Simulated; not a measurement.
The numbers below are computed, except where a source is named.
At XI, 75 electrons, occupied as [Xe] 4f14 5d5 6s2 (not the ground configuration).

Level of theory: scalar-relativistic Kohn-Sham, PBE, spin-polarised, spherical densities, finite nucleus; open shells are filled with parallel spins first (spin-orbit coupling, left out, can overturn this in heavy ions); Fermi nuclear charge, rms radius 5.5391 fm (a radial shooting solver on a logarithmic mesh with Libxc functionals).

Energy parts (hartree):
part                       energy
total                 -22828.9030
kinetic                26067.3793
electron-nucleus      -56720.9777
Hartree                 8229.4775
exchange-correlation    -404.7820

Orbitals (lengths in bohr, moments of r in powers of bohr):
| orbital | occ. | eigenvalue (hartree) | <r^4> | <1/r> |
|---|---|---|---|---|
| 1s up | 1 | -3529.107 | 2.954e-07 | 107.2 |
| 1s down | 1 | -3529.107 | 2.954e-07 | 107.2 |
| 2s up | 1 | -645.1355 | 0.00004197 | 25.21 |
| 2s down | 1 | -645.1046 | 0.00004197 | 25.21 |
| 2p up | 3 | -549.8905 | 0.00003569 | 21.86 |
| 2p down | 3 | -549.8647 | 0.00003569 | 21.86 |
| 3s up | 1 | -162.1947 | 0.001495 | 9.339 |
| 3s down | 1 | -162.1820 | 0.001495 | 9.339 |
| 3p up | 3 | -135.1569 | 0.001697 | 8.375 |
| 3p down | 3 | -135.1428 | 0.001696 | 8.375 |
| 3d up | 5 | -108.7947 | 0.001302 | 7.836 |
| 3d down | 5 | -108.7715 | 0.001302 | 7.835 |
| 4s up | 1 | -42.98907 | 0.03173 | 4.044 |
| 4s down | 1 | -42.96001 | 0.03172 | 4.042 |
| 4p up | 3 | -34.12024 | 0.04286 | 3.617 |
| 4p down | 3 | -34.09296 | 0.04277 | 3.616 |
| 4d up | 5 | -24.23252 | 0.05597 | 3.261 |
| 4d down | 5 | -24.20020 | 0.05565 | 3.262 |
| 4f up | 7 | -13.41176 | 0.07749 | 2.894 |
| 4f down | 7 | -13.37283 | 0.07592 | 2.899 |
| 5s up | 1 | -12.92590 | 0.6241 | 1.776 |
| 5s down | 1 | -12.75439 | 0.6159 | 1.788 |
| 5p up | 3 | -10.26568 | 0.9771 | 1.557 |
| 5p down | 3 | -10.06832 | 0.9745 | 1.565 |
| 5d up | 5 | -7.18568 | 1.881 | 1.304 |
| 5d down | 0 | -6.98057 | 1.934 | 1.302 |
| 6s up | 1 | -5.45427 | 8.890 | 0.8783 |
| 6s down | 1 | -5.35123 | 9.301 | 0.8629 |

The highest occupied level is 6s down at -145.61 eV. The configuration is held as typed, so some empty levels lie below it. The density falls to 0.001 e/bohr^3 at r = 2.72 bohr. The electron density at the nucleus is 3.808e+06 e/bohr^3 (large components only). Spin moment in Bohr magnetons: 5.

Run time: the calculation behind this took 0.32 s of wall time on one thread (processor not recorded).
